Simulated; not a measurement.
The numbers below are computed, except where a source is named.
Species: Bh7+. Configuration: [Rn] 5f14 (the NIST ground configuration).

Level of theory: scalar-relativistic Kohn-Sham, r2SCAN, spin-polarised, spherical densities, finite nucleus; meta-GGA in the generalised Kohn-Sham scheme; Fermi nuclear charge, rms radius 5.97 fm (estimated from 0.836 A^(1/3) + 0.57 fm) (a radial shooting solver on a logarithmic mesh with Libxc functionals).

Energy parts (hartree):
total: -41475.0150
kinetic: 52905.4183
electron-nucleus: -108432.9549
Hartree: 14674.6894
exchange-correlation: -622.1678

Orbitals (lengths in bohr, moments of r in powers of bohr; <r^-3> diverges for s and p1/2; r(90%) holds 90 % of the orbital's charge):
[
 {"orbital": "1s", "occ.": "2", "eigenvalue (hartree)": "-6251.991", "<r^-3>": "-", "<r^4>": "8.311e-08", "<r^2>": "0.0001649", "r(90%)": "0.0202"},
 {"orbital": "2s", "occ.": "2", "eigenvalue (hartree)": "-1248.829", "<r^-3>": "-", "<r^4>": "0.00001044", "<r^2>": "0.002411", "r(90%)": "0.0707"},
 {"orbital": "2p", "occ.": "6", "eigenvalue (hartree)": "-968.4717", "<r^-3>": "93310", "<r^4>": "0.00001161", "<r^2>": "0.002397", "r(90%)": "0.0725"},
 {"orbital": "3s", "occ.": "2", "eigenvalue (hartree)": "-333.2050", "<r^-3>": "-", "<r^4>": "0.0003685", "<r^2>": "0.01558", "r(90%)": "0.172"},
 {"orbital": "3p", "occ.": "6", "eigenvalue (hartree)": "-257.6640", "<r^-3>": "24110", "<r^4>": "0.0005120", "<r^2>": "0.01807", "r(90%)": "0.187"},
 {"orbital": "3d", "occ.": "10", "eigenvalue (hartree)": "-207.0715", "<r^-3>": "2256", "<r^4>": "0.0004084", "<r^2>": "0.01534", "r(90%)": "0.177"},
 {"orbital": "4s", "occ.": "2", "eigenvalue (hartree)": "-95.13189", "<r^-3>": "-", "<r^4>": "0.006952", "<r^2>": "0.06988", "r(90%)": "0.355"},
 {"orbital": "4p", "occ.": "6", "eigenvalue (hartree)": "-70.58320", "<r^-3>": "6860", "<r^4>": "0.01072", "<r^2>": "0.08608", "r(90%)": "0.397"},
 {"orbital": "4d", "occ.": "10", "eigenvalue (hartree)": "-51.21586", "<r^-3>": "601.8", "<r^4>": "0.01310", "<r^2>": "0.09294", "r(90%)": "0.419"},
 {"orbital": "4f", "occ.": "14", "eigenvalue (hartree)": "-32.57504", "<r^-3>": "140.3", "<r^4>": "0.01242", "<r^2>": "0.08549", "r(90%)": "0.415"},
 {"orbital": "5s", "occ.": "2", "eigenvalue (hartree)": "-25.77774", "<r^-3>": "-", "<r^4>": "0.1069", "<r^2>": "0.2774", "r(90%)": "0.701"},
 {"orbital": "5p", "occ.": "6", "eigenvalue (hartree)": "-17.79048", "<r^-3>": "1854", "<r^4>": "0.1880", "<r^2>": "0.3649", "r(90%)": "0.808"},
 {"orbital": "5d", "occ.": "10", "eigenvalue (hartree)": "-10.89879", "<r^-3>": "141.4", "<r^4>": "0.3367", "<r^2>": "0.4772", "r(90%)": "0.937"},
 {"orbital": "6s", "occ.": "2", "eigenvalue (hartree)": "-6.80634", "<r^-3>": "-", "<r^4>": "2.037", "<r^2>": "1.208", "r(90%)": "1.47"},
 {"orbital": "6p", "occ.": "6", "eigenvalue (hartree)": "-4.71601", "<r^-3>": "359.0", "<r^4>": "4.478", "<r^2>": "1.785", "r(90%)": "1.79"},
 {"orbital": "5f", "occ.": "14", "eigenvalue (hartree)": "-4.53779", "<r^-3>": "22.02", "<r^4>": "1.036", "<r^2>": "0.7775", "r(90%)": "1.24"}
]

The highest occupied level is 5f at -123.48 eV. The electron density at the nucleus is 2.566e+07 e/bohr^3 (large components only).

Timing: the calculation behind this took 0.28 s of wall time on one thread (processor not recorded).
